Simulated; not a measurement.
Reactions of CH6OSSn (`[CH3][SnH]([OH])[SH]`).

Isolated molecules relaxed with PBE0-D4/def2-TZVP; ΔE leaves out vibrations. CCSD(T)/CBS is the MP2 limit (def2-TZVPP, def2-QZVPP) plus CCSD(T) − MP2 in def2-TZVPP, frozen cores. This one scheme is used for every species, atoms too. Open shells (•) are unrestricted, without spin–orbit coupling. Spin–orbit coupling would lower the free atoms: a little for C, O, S; strongly for Sn. Elements past krypton have def2 core potentials. Bonds to Sn are less sure, by a few kJ/mol each and by 10 to 20 or more in all where they break to atoms, as the def2 sets lack core-valence functions. One conformer a species, not always the lowest.

Order these by ΔE at CCSD(T)/CBS, lowest first. (Estimate.)
A. `[CH3][SnH]([OH])[SH]` → `[OH]`• + `[CH3][SnH][SH]`•
B. `[CH3][SnH]([OH])[SH]` + NH₃ → `[CH3][SnH]([NH2])[OH]` + H₂S
C. `[CH3][SnH]([OH])[SH]` → C• + 6 H• + O• + S• + Sn•
D. `[CH3][SnH]([OH])[SH]` + H₂O → `[CH3][SnH]([OH])[OH]` + H₂S
E. `[CH3][SnH]([OH])[SH]` + `C=CC(N)=O` → `C=C(C)C(N)=O` + `[OH][SnH2][SH]`
F. `[CH3][SnH]([OH])[SH]` → CH₄ + `[OH][Sn][SH]`
G. `[CH3][SnH]([OH])[SH]` → H₂O + `[CH3][Sn][SH]`
H. `[CH3][SnH]([OH])[SH]` → `[CH3][Sn][OH]` + H₂S

F (-41.6 kJ/mol), E (+30.5 kJ/mol), D (+40.8 kJ/mol), G (+49.6 kJ/mol), B (+69.2 kJ/mol), H (+93.0 kJ/mol), A (+414.6 kJ/mol), C (+3257.4 kJ/mol).

Largest T1 diagnostic: 0.017, for `[OH][Sn][SH]`.

Wall-clock times of runs on species here (2 to 13 atoms): PBE0-D4/def2-TZVPP single point (15 runs), 0.2 to 4.3 s each; PBE0-D4/def2-TZVP vibrational analysis (14 runs), 0.8 s to 3.6 min each. They ran on 2 to 4 threads of various AMD EPYC, Arm Neoverse and Intel Xeon processors (where recorded). Some hosts were shared, and the program was a development build.
